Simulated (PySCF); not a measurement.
**Computed properties of C2H4AlCl, SMILES C=[CH][AlH][Cl]**

C₂H₄AlCl, SMILES C=[CH][AlH][Cl]. The structure is a stationary point at PBE0-D3(BJ)/def2-SVP. The values are those of a single conformer. All values are computed for the isolated molecule unless a solvent is named; none is compared with measurement here.

**Structure.** The optimised structure has Cs symmetry. All 18 harmonic modes at PBE0-D3(BJ)/def2-SVP (PySCF) are real, so it is a minimum. With heavy atoms numbered as in [AlH:1]([Cl:3])[CH:4]=[CH2:5], the shortest bond between them is C4–C5 at 1.343 Å and the longest Al1–Cl3 at 2.113 Å.

**Vibrations.** The strongest infrared lines (harmonic, unscaled, degenerate partners summed) lie at 713 cm⁻¹ (264 km/mol, H 46 %, Al 33 %, C 19 %), 1977 cm⁻¹ (199 km/mol, H 96 %), 536 cm⁻¹ (154 km/mol, H 68 %, C 17 %, Al 14 %). The softest mode is at 114 cm⁻¹ and the zero-point energy is 31.7 kcal/mol.

**Electronic structure.** M06-2X/def2-TZVPD (PySCF) places the frontier levels at -9.48 and -1.11 eV, a gap of 8.37 eV, and gives a dipole moment of 1.90 D and a mean polarisability of 64.7 bohr³.

**Excitations.** TDA-B3LYP/def2-SVPD (PySCF) has S1 at 5.03 eV (246 nm, f = 0.000, dark); the most intense of the 10 singlets computed lies at 5.83 eV (f = 0.16). T1 (TDA) is at 3.93 eV, 1.10 eV under S1. No vertical singlet excitation falls in the visible range (under 3.1 eV).

**NMR.** GIAO shifts at PBE0/pcSseg-1 (PySCF) (non-relativistic, atoms alike by connectivity averaged): ¹³C from 147.2 to 160.0 ppm against TMS; ¹H from 5.3 to 7.2 ppm against TMS. Without spin–orbit terms, shifts of atoms bonded to Cl or Br come out too high.
